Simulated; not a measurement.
Reactions of `[AlH2][NH][SiH2][SiH3]`.

Gas-phase electronic energies from the program, PBE0-D4/def2-TZVP geometries. CBS: MP2 limit from def2 TZ/QZ plus the TZ coupled-cluster correction, frozen cores. This one scheme is used for every species. DFT in def2-TZVPP. def2 core potentials past Kr. For Ge, In, Sb outer-core shells are correlated without core-valence functions, which leaves a few kJ/mol of doubt a bond. Scalar relativity is left out up to krypton. One conformer a species, not always the lowest. Close contacts that the SMILES don't draw, and that count in the energies: Al···F 2.01 Å in `FC[SiH2][NH][AlH2]`.

| reaction | PBE0-D4 (kcal/mol) | HF/CBS(def2) (kcal/mol) | CCSD(T)/CBS(def2) (kcal/mol) |
| --- | --- | --- | --- |
| `[AlH2][NH][SiH2][SiH3]` + `[NH2][SbH][OH]` → `O[SiH2][NH][AlH2]` + `[NH2][SbH][SiH3]` | -27.0 | -30.1 | -27.7 |
| `[AlH2][NH][SiH2][SiH3]` + `BN` → `NB[SiH2][SiH3]` + `[NH2][AlH2]` | 11.4 | 18.0 | 13.9 |
| `[AlH2][NH][SiH2][SiH3]` + `[F][GeH2][SiH3]` → `[F][GeH]([AlH2])[SiH3]` + `N[SiH2][SiH3]` | 17.3 | 21.9 | 19.9 |
| `[AlH2][NH][SiH2][SiH3]` + `NC(F)OCF` → `NC(F)O[SiH3]` + `FC[SiH2][NH][AlH2]` | -26.6 | -33.2 | -32.6 |
| `[AlH2][NH][SiH2][SiH3]` + `CC(N)=S` → `CC(=S)[NH][AlH2]` + `N[SiH2][SiH3]` | 4.7 | 5.2 | 4.0 |
| `[AlH2][NH][SiH2][SiH3]` + `BCOCO` → `BC[SiH2][NH][AlH2]` + `OCO[SiH3]` | -39.6 | -46.3 | -44.2 |
| `[AlH2][NH][SiH2][SiH3]` + `OCS` → `[SiH3]OCS` + `[AlH2][NH][SiH3]` | -17.4 | -27.6 | -21.6 |
| `[AlH2][NH][SiH2][SiH3]` + HCl → `[SiH3][SiH2]Cl` + `[NH2][AlH2]` | -10.9 | -11.7 | -10.2 |
| `[AlH2][NH][SiH2][SiH3]` + `CCO` → `CC[O][AlH2]` + `N[SiH2][SiH3]` | -6.5 | -8.9 | -6.9 |
| `[AlH2][NH][SiH2][SiH3]` + `C[CH2][InH][OH]` → `C[SiH2][NH][AlH2]` + `[OH][InH][CH2][SiH3]` | -15.0 | -18.0 | -17.7 |

Largest T1 diagnostic: 0.017, for `CC(=S)[NH][AlH2]`.

Wall-clock times of runs on species here (2 to 14 atoms): PBE0-D4/def2-TZVPP single point (28 runs), 0.2 to 7.5 s each; PBE0-D4/def2-TZVP vibrational analysis (19 runs), 1.5 s to 4.4 min each. They ran on 2 to 4 threads of various AMD EPYC, Arm Neoverse and Intel Xeon processors (where recorded). Some hosts were shared, so the times are rough. The program was a development build.
